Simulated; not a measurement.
Reaction (isomerisation): `B[SiH](C)[SiH3]` → `B[SiH2]C[SiH3]`

Computed with an electronic-structure code on PBE0-D4/def2-TZVP structures; ΔE is electronic, products minus reactants. CCSD(T)/CBS adds triple-zeta CCSD(T) − MP2 to the extrapolated MP2 energy (def2 sets, frozen cores). Each species was taken in one conformer, which may not be the lowest.

| level | ΔE (kcal/mol) |
| --- | --- |
| SCS-MP2/def2-TZVPP | -0.4 |
| MP2/CBS(def2) | 0.2 |

(1) What does CCSD(T)/CBS give? (Best estimate.)

Largest T1 diagnostic among the species: 0.013.

## Answers

(1) The program gave: +1.3 kcal/mol. The listed levels differ from it by -1.7, -1.1 kcal/mol.

From PBE to PBE0 (25 % exact exchange), in def2-TZVPP and without D4, ΔE moves by −1.5 kcal/mol. In def2-TZVPP, CCSD(T) changes the Hartree–Fock value by +2.9 kcal/mol (the triples alone add +0.5 kcal/mol) and MP2 changes it by +1.8 kcal/mol.

CCSD(T)/CBS has its own doubt, a few kJ/mol and more with outer-core shells, so smaller differences from it don't rank the levels.

Wall times of runs on species here (13 atoms): PBE0-D4/def2-TZVPP single point (2 runs), 2.9 to 3.3 s each; PBE0-D4/def2-TZVP vibrational analysis, 2.6 min. They ran on 4 threads of Arm Neoverse V1. The hosts were shared, and the program was a development build.
